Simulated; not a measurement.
The berkelium ion Bk28+, 69 electrons, occupied as [Kr] 4d10 4f14 5s2 5p5.75 5d1 6d0.25 (fractional occupations, a model configuration). Calculated with a radial shooting solver on a logarithmic mesh with Libxc functionals: scalar-relativistic Kohn-Sham, revPBE, spin-polarised, spherical densities, finite nucleus; open shells are filled with parallel spins first (spin-orbit coupling, left out, can overturn this in heavy ions); Fermi nuclear charge, rms radius 5.82 fm (estimated from 0.836 A^(1/3) + 0.57 fm).

Normalised radial functions P(r) = r R(r), r in bohr:

```
   r/bohr * 4f down, o 5f up (the largest magnitude, 1.88, reaches the edge; | marks zero, & curves that meet)
0.0009054                             &
 0.001198                             &
 0.001585                             &
 0.002097                             &
 0.002775                             &
 0.003672                             &
 0.004858                             &
 0.006428                             &
 0.008505                             &
  0.01125                             &
  0.01489                             &
   0.0197                             &
  0.02607                             &
  0.03449                             o*
  0.04563                             |&
  0.06038                             | o*
  0.07989                             |  o  *
   0.1057                             |     o   *
   0.1399                             |        o       *
   0.1851                             |           o          *
   0.2448                             |          o               *
    0.324                             |    o                   *
   0.4286                       o     |                 *
   0.5672             o               |         *
   0.7504          o                  |  *
   0.9929                o            |*
    1.314                        o    *
    1.738                            o*
      2.3                             &
    3.043                             &
```

4f down: eigenvalue -1231.2 eV, 0 radial nodes, <r> = 0.314 bohr, 90 % of the charge inside 0.480 bohr. 5f up (empty): eigenvalue -628.48 eV, 1 radial node at r = 0.371 bohr, <r> = 0.731 bohr, 90 % of the charge inside 1.05 bohr.

The run behind this took 0.63 s of wall time on one thread (processor not recorded).
